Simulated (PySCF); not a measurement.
# LrSCl: from structure and modes to constants

Method: PBE0 in PySCF with Lr Stuttgart RSC 1997 with ECP60, S def2-SVP, Cl def2-SVP; scalar-relativistic core potentials, no spin–orbit coupling; density-fitted integrals.

The singlet minimum has Cs symmetry. Masses (u): Lr 262.10969, S 31.97207, Cl 34.96885.

```xyz
3
charge 0 multiplicity 1, angstrom
Lr   -0.0270    0.0000   -0.2662
S    -1.9460    0.0000    0.9887
Cl    1.9805    0.0000    1.1055
```

Harmonic wavenumbers (cm⁻¹): 100.3 (a', ×1), 333.4 (a', ×1), 446.2 (a', ×1).

Problem. Find the principal moments of inertia and the rotational constants. What kind of rotor is it?

Solution. About the centre of mass I = 90.855, 260.14, 350.99 u Å². With B = 16.8576/I this gives 0.1855, 0.0648, 0.04803 cm⁻¹. The molecule is an asymmetric top with κ = -0.76.

Problem. What is the harmonic zero-point energy?

Solution. Half the sum of all 3 wavenumbers, 880/2 = 440 cm⁻¹, which is 5.3 kJ/mol (1 cm⁻¹ = 0.0119627 kJ/mol).

Problem. Find the vibrational entropy and heat capacity at 298.15 K.

Solution. With u = 1.43878 ω/T, each mode gives S = R[u/(eᵘ−1) − ln(1−e⁻ᵘ)] and C = R u² eᵘ/(eᵘ−1)².
| ω (cm⁻¹) | u | S (J/(mol K)) | C (J/(mol K)) |
| --- | --- | --- | --- |
| 100.3 | 0.484 | 14.43 | 8.15 |
| 333.4 | 1.609 | 5.20 | 6.73 |
| 446.2 | 2.153 | 3.38 | 5.73 |
The sums over all modes are S = 23.0 and C = 20.6 J/(mol K); the softest mode gives 63 % of the entropy.

Only a few start shapes were tried, so a lower isomer may exist. Spin–orbit coupling, left out here, can matter for elements this heavy.

Cost: the PySCF run behind this (3 atoms in its input) took 58 s of wall time on 4 threads (processor not recorded).
